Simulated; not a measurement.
Values are calculated unless marked as measured or tabulated.
The curium ion Cm6+, 90 electrons, occupied as [Rn] 5f4.

Code: a radial shooting solver on a logarithmic mesh with Libxc functionals. Model: Dirac Kohn-Sham, BLYP, spin-unpolarised, spherical densities, finite nucleus; open shells fill j = l - 1/2 first; Fermi nuclear charge, rms radius 5.8153 fm.

Energy parts (eV):
part                       energy
total                  -852627.08
kinetic                1068268.13
electron-nucleus      -2215440.71
Hartree                 308602.37
exchange-correlation    -14056.86

Orbitals (lengths in bohr, moments of r in powers of bohr; <r^-3> diverges for s and p1/2; r(max) is where P^2 peaks; r(90%) holds 90 % of the orbital's charge):
| orbital | occ. | eigenvalue (eV) | r(max) | <1/r> | r(90%) | <r^-3> | small-component weight |
|---|---|---|---|---|---|---|---|
| 1s1/2 | 2 | -128450.2 | 0.007511 | 132.4 | 0.0238 | - | 1.41e-01 |
| 2s1/2 | 2 | -24454.04 | 0.04546 | 33.81 | 0.0840 | - | 3.34e-02 |
| 2p1/2 | 2 | -23649.20 | 0.03201 | 33.83 | 0.0724 | - | 3.37e-02 |
| 2p3/2 | 4 | -18909.31 | 0.04148 | 23.95 | 0.0868 | 41300 | 2.79e-02 |
| 3s1/2 | 2 | -6319.791 | 0.1286 | 12.25 | 0.204 | - | 1.16e-02 |
| 3p1/2 | 2 | -5945.802 | 0.1186 | 12.17 | 0.196 | - | 1.15e-02 |
| 3p3/2 | 4 | -4841.546 | 0.1373 | 9.547 | 0.223 | 10440 | 9.85e-03 |
| 3d3/2 | 4 | -4246.289 | 0.1052 | 9.451 | 0.199 | 1866 | 9.74e-03 |
| 3d5/2 | 6 | -4027.787 | 0.1101 | 8.946 | 0.206 | 1399 | 9.33e-03 |
| 4s1/2 | 2 | -1711.200 | 0.2855 | 5.257 | 0.428 | - | 4.27e-03 |
| 4p1/2 | 2 | -1539.061 | 0.2809 | 5.151 | 0.429 | - | 4.17e-03 |
| 4p3/2 | 4 | -1244.845 | 0.3167 | 4.251 | 0.482 | 2821 | 3.52e-03 |
| 4d3/2 | 4 | -970.4264 | 0.3037 | 4.076 | 0.486 | 477.8 | 3.31e-03 |
| 4d5/2 | 6 | -917.1056 | 0.3138 | 3.899 | 0.502 | 348.0 | 3.15e-03 |
| 4f5/2 | 6 | -555.8649 | 0.2641 | 3.649 | 0.501 | 88.30 | 2.81e-03 |
| 4f7/2 | 8 | -541.4589 | 0.2684 | 3.582 | 0.509 | 82.16 | 2.75e-03 |
| 5s1/2 | 2 | -450.5171 | 0.5861 | 2.370 | 0.864 | - | 1.44e-03 |
| 5p1/2 | 2 | -381.0640 | 0.5999 | 2.261 | 0.900 | - | 1.34e-03 |
| 5p3/2 | 4 | -307.1429 | 0.6719 | 1.925 | 1.01 | 707.6 | 1.11e-03 |
| 5d3/2 | 4 | -204.4395 | 0.7163 | 1.714 | 1.13 | 102.4 | 9.13e-04 |
| 5d5/2 | 6 | -193.2113 | 0.7389 | 1.646 | 1.17 | 73.62 | 8.63e-04 |
| 5f5/2 | 4 | -80.7036 | 0.8811 | 1.221 | 1.63 | 11.09 | 5.04e-04 |
| 5f7/2 | 0 | -78.9632 | 0.8959 | 1.197 | 1.66 | 10.19 | 4.88e-04 |
| 6s1/2 | 2 | -126.2336 | 1.207 | 1.050 | 1.81 | - | 3.97e-04 |
| 6p1/2 | 2 | -103.7864 | 1.293 | 0.9579 | 1.97 | - | 3.39e-04 |
| 6p3/2 | 4 | -88.7888 | 1.458 | 0.8284 | 2.22 | 142.0 | 2.72e-04 |

The highest occupied level is 5f5/2 at -80.704 eV. The electron density at the nucleus is 8.675e+06 e/bohr^3. The density falls to 0.001 e/bohr^3 at r = 3.08 bohr.

The calculation behind this took 0.25 s of wall time on one thread (processor not recorded).
